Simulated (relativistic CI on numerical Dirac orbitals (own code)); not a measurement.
**Ra65+: sensitivity of the levels to the model**

Base calculation: Dirac-Coulomb-Breit CI, orbitals from a KLI potential per configuration, QED by a radiative potential, unscaled Slater integrals.

CI space (outside the closed core [Ne]): 3s2 3p6 3d5, 3s2 3p5 3d6, 3s2 3p4 3d7, 3s 3p6 3d6, 3p6 3d7, 3s 3p5 3d7, 3s2 3p6 3d4 4s, 3s2 3p6 3d4 4p, 3s2 3p4 3d6 4s, 3s2 3p5 3d5 4s, 3s2 3p6 3d4 4f, 3s2 3p6 3d3 4s2, 3s 3p6 3d5 4s. Levels of other configurations are missing.

Variants: (1) QED terms removed; (2) only the first configuration. Shifts of the energy above 3s2 3p6 3d5 2D_5/2, in eV, for the lowest level and the first level of each name with at least 55 % of one term (blank where a level changes its place among those of its configuration and J or its character, or is not in the variant):

```json
{"Level": "3s2 3p6 3d5 2D_5/2", "Base": "0.000", "Δ(1)": "0.000", "Δ(2)": "0.000"}
{"Level": "3s2 3p6 3d5 2D_3/2", "Base": "203.897", "Δ(1)": "-0.390", "Δ(2)": "+0.740"}
{"Level": "3s2 3p6 3d5 4G_9/2", "Base": "317.808", "Δ(1)": "-0.771", "Δ(2)": "-1.775"}
{"Level": "3s2 3p6 3d5 2I_13/2", "Base": "320.746", "Δ(1)": "-0.773", "Δ(2)": "-2.602"}
{"Level": "3s2 3p6 3d5 4D_1/2", "Base": "325.610", "Δ(1)": "-0.769", "Δ(2)": "-0.832"}
{"Level": "3s2 3p6 3d5 2G_7/2", "Base": "336.960", "Δ(1)": "-0.769", "Δ(2)": "-1.002"}
{"Level": "3s2 3p6 3d5 4F_5/2", "Base": "340.419", "Δ(1)": "-0.768", "Δ(2)": "-0.404"}
{"Level": "3s2 3p6 3d5 2P_3/2", "Base": "379.764", "Δ(1)": "-0.765", "Δ(2)": "+0.482"}
{"Level": "3s2 3p5 3d6 4H°_13/2", "Base": "705.883", "Δ(1)": "+1.033", "Δ(2)": ""}
{"Level": "3s2 3p5 3d6 4I°_15/2", "Base": "715.678", "Δ(1)": "+1.033", "Δ(2)": ""}
```

At this charge energies of transitions that change n are usually good to better than 1 %, and those within a shell (Δn = 0) to a few per cent.

Ionisation energy from the two ground configurations alone: base 7383.1 eV. The NIST ASD value (theoretical) is 7380 eV.

LS names give the leading component of a level, which can be under half, so a name can repeat, a term be missing and a line seem to break the LS rules.

Run times: 3 timed runs behind this took 0.08 to 2.5 s of wall time each, on one thread (processor not recorded).
